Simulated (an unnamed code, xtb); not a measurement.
Final energies of [Na(OH)]+, multiplicity 2 in kcal/mol relative to the start "every atom displaced at random, sigma 0.30 A", each level at its own relaxed geometry (xtb for GFN2-xTB, else the unnamed code in def2-TZVP; correlated levels with the program's default frozen cores; the unnamed code runs unrestricted). A few starts can't show that the lowest structure is among them.

GFN2-xTB has no spin polarisation. Its runs began from other random displacements than the unnamed-code runs; both end at nearly the same linear geometry, so its 0.2 kcal/mol does not mark a second isomer.

The structure taken as zero, at frozen-core CCSD(T)/def2-TZVP:

```xyz
3

Na    -1.3698    -0.8679    -0.8575
O      0.3201     0.2031     0.2005
H      1.0496     0.6647     0.6570
```
Charge +1, spin multiplicity 2.

```tsv
start	ends at CCSD(T) as	GFN2-xTB	HF	MP2	CCSD(T)
every atom displaced at random, sigma 0.30 A	same bonds (C∞v)	0.0	0.0	0.0	0.0
every atom displaced at random, sigma 0.20 A	same bonds (C∞v); against the zero: nearly the same geometry	0.2	0.0	0.0	0.0
```

Frozen core orbitals: 2, fewer than the noble-gas cores hold.
